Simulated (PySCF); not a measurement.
## Two-component Hartree-Fock for Po²⁺ (polonium, charge +2)

Start: [Xe] 4f14 5d10 6s2 6p2; 6p1/2 filled at m_j = -1/2, +1/2. Calculated with PySCF 2.14 in x2c-SVPall-2c (7s11p7d2f, 89 functions): generalised Hartree-Fock with the X2C-1e Hamiltonian and a Gaussian nucleus; one run each with spin-orbit coupling (SO) switched off, then screened by Boettger's factors.

| spinor shell | electrons | ε, spin-free (eV) | ε, screened SO (eV) | weight of nominal j (screened SO) | rms radius, screened SO (bohr) |
| --- | --- | --- | --- | --- | --- |
| 1s1/2 | 2 | -93654.4 | -93607.9 | 1.000 | 0.0175 |
| 2s1/2 | 2 | -17079.7 | -17063.9 | 1.000 | 0.0706 |
| 2p1/2 | 2 | -14596.8 | -16379.6 | 1.000 | 0.0596 |
| 2p3/2 | 4 | -14596.8 | -13917.6 | 1.000 | 0.0682 |
| 3s1/2 | 2 | -4233.7 | -4227.5 | 1.000 | 0.180 |
| 3p1/2 | 2 | -3516.5 | -3918.8 | 1.000 | 0.172 |
| 3d3/2 | 4 | -2791.4 | -2858.1 | 1.000 | 0.166 |
| 3d5/2 | 6 | -2791.4 | -2740.7 | 1.000 | 0.170 |
| 4s1/2 | 2 | -1039.2 | -1036.4 | 1.000 | 0.393 |
| 4p1/2 | 2 | -800.34 | -900.20 | 1.000 | 0.396 |
| 4p3/2 | 4 | -800.34 | -759.30 | 1.000 | 0.431 |
| 4d3/2 | 4 | -523.69 | -537.42 | 1.000 | 0.440 |
| 4d5/2 | 6 | -523.69 | -511.07 | 1.000 | 0.447 |
| 4f5/2 | 6 | -218.93 | -220.29 | 1.000 | 0.465 |
| 4f7/2 | 8 | -218.93 | -214.39 | 1.000 | 0.467 |
| 5s1/2 | 2 | -215.27 | -213.76 | 1.000 | 0.867 |
| 5p1/2 | 2 | -144.71 | -163.77 | 1.000 | 0.921 |
| 5p3/2 | 4 | -144.71 | -135.67 | 1.000 | 1.01 |
| 5d3/2 | 4 | -60.912 | -61.981 | 1.000 | 1.24 |
| 5d5/2 | 6 | -60.912 | -58.187 | 1.000 | 1.25 |
| 6s1/2 | 2 | -38.256 | -37.722 | 1.000 | 2.14 |
| 6p1/2 | 2 | -25.813 | -26.812 | 1.000 | 2.53 |

Problem. Where does 3p3/2 lie, and what is the 3p spin-orbit splitting (screened SO)?

Solution. At -3358.0 eV, 560.73 eV above 3p1/2.

```json
{"quantity": "E (hartree)", "spin-free": "-22172.85031", "screened SO": "-22217.44518"}
{"quantity": "M_J", "spin-free": "0", "screened SO": "0"}
{"quantity": "⟨J²⟩", "spin-free": "2.007", "screened SO": "0.000"}
{"quantity": "⟨L²⟩", "spin-free": "2.004", "screened SO": "1.518"}
{"quantity": "⟨S²⟩", "spin-free": "2.003", "screened SO": "1.518"}
```

Breit and QED terms are absent; they matter most for the inner s and p1/2 levels.

Densities and radii are taken from the X2C orbitals without a picture-change correction, which distorts them close to the nucleus.

Without spin-orbit coupling the j labels of p, d and f shells carry no meaning; the spin-free column gives the mean over the occupied spinors of each nl shell.

Time and hardware: of two timed runs behind this, the shorter took 3.7 s of wall time and the longer 8.3 s, on one thread of Arm Neoverse N1. The hosts were shared with other jobs, which can slow a run. Work shared with other runs, such as the integrals, isn't counted.
